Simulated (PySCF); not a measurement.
Isomers of C5H13NSi, mass 115.082 u with the commonest isotopes. Method: B3LYP/def2-SVPD in PySCF (dipole) on a GFN2-xTB geometry, gas phase. One conformer each, none proved a minimum here; rigid rotors.

**Question.** Order these by out-of-plane moment Σ m c² = (Ia + Ib − Ic)/2, largest first.
A. `[CH2:1]=[CH:2][CH2:3][CH2:4][CH2:5][NH:6][SiH3:7]` with C1–C2–C3–C4 130°, C2–C3–C4–C5 -67°, C3–C4–C5–N6 67°, C4–C5–N6–Si7 -142°
B. `[CH3:1][NH:2][Si@H:3]1[CH2:4][C@@H:5]([CH3:6])[CH2:7]1` with C1–N2–Si3–C4 176°, N2–Si3–C4–C5 134°, Si3–C4–C5–C6 -136°, C4–C5–C7–Si3 13°, N2–Si3–C7–C5 -121°
C. `[CH3:1][C@@H:2]1[CH2:3][CH2:4][N:5]([SiH3:6])[CH2:7]1` with C1–C2–C3–C4 -98°, C2–C3–C4–N5 3°, C3–C4–N5–Si6 170°, C4–N5–C7–C2 42°
D. `[CH3:1][C@H:2]1[CH2:3][C@@H:4]([NH:5][SiH3:6])[CH2:7]1` with C3–C4–N5–Si6 -163°, C1–C2–C3–C4 132°, C2–C3–C4–N5 -133°, C3–C4–C7–C2 12°, C1–C2–C7–C4 -132°
E. `[CH3:1][CH2:2][C@H:3]1[CH2:4][Si@H:5]([NH2:6])[CH2:7]1` with C1–C2–C3–C4 178°, C4–Si5–N6–H -46° and 93°, C2–C3–C4–Si5 131°, C3–C4–Si5–N6 101°, C4–Si5–C7–C3 7°, C2–C3–C7–Si5 -131°
F. `[CH3:1][SiH2:2][N:3]1[CH2:4][CH2:5][CH2:6][CH2:7]1` with C1–Si2–N3–C4 167°, Si2–N3–C4–C5 -168°, N3–C4–C5–C6 -39°, C4–C5–C6–C7 36°, C5–C6–C7–N3 -21°

**Answer.** B (39.79 u·Å²), C (38.50 u·Å²), D (30.16 u·Å²), E (27.86 u·Å²), A (22.83 u·Å²), F (17.56 u·Å²).

**Question.** Order these by dipole moment, largest first.
A. `[CH2:1]=[CH:2][CH2:3][CH2:4][CH2:5][NH:6][SiH3:7]` with C1–C2–C3–C4 130°, C2–C3–C4–C5 -67°, C3–C4–C5–N6 67°, C4–C5–N6–Si7 -142°
B. `[CH3:1][CH2:2][C@H:3]1[CH2:4][Si@H:5]([NH2:6])[CH2:7]1` with C1–C2–C3–C4 178°, C4–Si5–N6–H -46° and 93°, C2–C3–C4–Si5 131°, C3–C4–Si5–N6 101°, C4–Si5–C7–C3 7°, C2–C3–C7–Si5 -131°
C. `[CH3:1][NH:2][Si@H:3]1[CH2:4][C@@H:5]([CH3:6])[CH2:7]1` with C1–N2–Si3–C4 176°, N2–Si3–C4–C5 134°, Si3–C4–C5–C6 -136°, C4–C5–C7–Si3 13°, N2–Si3–C7–C5 -121°

**Answer.** A (1.39 D), B (1.15 D), C (1.00 D).

**Question.** Order these by rotational constant C, smallest first.
A. `[CH3:1][NH:2][Si@H:3]1[CH2:4][C@@H:5]([CH3:6])[CH2:7]1` with C1–N2–Si3–C4 176°, N2–Si3–C4–C5 134°, Si3–C4–C5–C6 -136°, C4–C5–C7–Si3 13°, N2–Si3–C7–C5 -121°
B. `[CH3:1][SiH2:2][N:3]1[CH2:4][CH2:5][CH2:6][CH2:7]1` with C1–Si2–N3–C4 167°, Si2–N3–C4–C5 -168°, N3–C4–C5–C6 -39°, C4–C5–C6–C7 36°, C5–C6–C7–N3 -21°
C. `[CH2:1]=[CH:2][CH2:3][CH2:4][CH2:5][NH:6][SiH3:7]` with C1–C2–C3–C4 130°, C2–C3–C4–C5 -67°, C3–C4–C5–N6 67°, C4–C5–N6–Si7 -142°
D. `[CH3:1][C@@H:2]1[CH2:3][CH2:4][N:5]([SiH3:6])[CH2:7]1` with C1–C2–C3–C4 -98°, C2–C3–C4–N5 3°, C3–C4–N5–Si6 170°, C4–N5–C7–C2 42°
E. `[CH3:1][C@H:2]1[CH2:3][C@@H:4]([NH:5][SiH3:6])[CH2:7]1` with C3–C4–N5–Si6 -163°, C1–C2–C3–C4 132°, C2–C3–C4–N5 -133°, C3–C4–C7–C2 12°, C1–C2–C7–C4 -132°
F. `[CH3:1][CH2:2][C@H:3]1[CH2:4][Si@H:5]([NH2:6])[CH2:7]1` with C1–C2–C3–C4 178°, C4–Si5–N6–H -46° and 93°, C2–C3–C4–Si5 131°, C3–C4–Si5–N6 101°, C4–Si5–C7–C3 7°, C2–C3–C7–Si5 -131°

**Answer.** E (911.2 MHz), F (1012 MHz), A (1046 MHz), C (1068 MHz), B (1120 MHz), D (1269 MHz).

```csv
SMILES,point group,Ia (u·Å²),Ib (u·Å²),Ic (u·Å²),κ,μa (D),μb (D),μc (D)
CC[C@H]1C[Si@H](N)C1,C1,91.46,463.81,499.55,-0.97,0.48,0.45,0.94
C=CCCCN[SiH3],C1,186.65,332.18,473.16,-0.45,0.49,1.20,0.48
C[C@H]1C[C@@H](N[SiH3])C1,C1,79.35,535.60,554.63,-0.99,1.02,0.24,0.14
CN[Si@H]1C[C@@H](C)C1,C1,93.61,468.91,482.94,-0.99,0.53,0.33,0.79
C[SiH2]N1CCCC1,C1,109.43,376.75,451.05,-0.87,0.88,0.66,0.08
C[C@@H]1CCN([SiH3])C1,C1,129.45,345.74,398.18,-0.85,0.96,0.29,0.31
```

Timing: 6 timed runs behind this (TDDFT B3LYP/def2-SVPD; inputs of 20 atoms) needed 45 s to 1.8 min of wall time each (median 79 s), on one thread of various Arm Neoverse processors. The hosts were shared, so the times are rough.
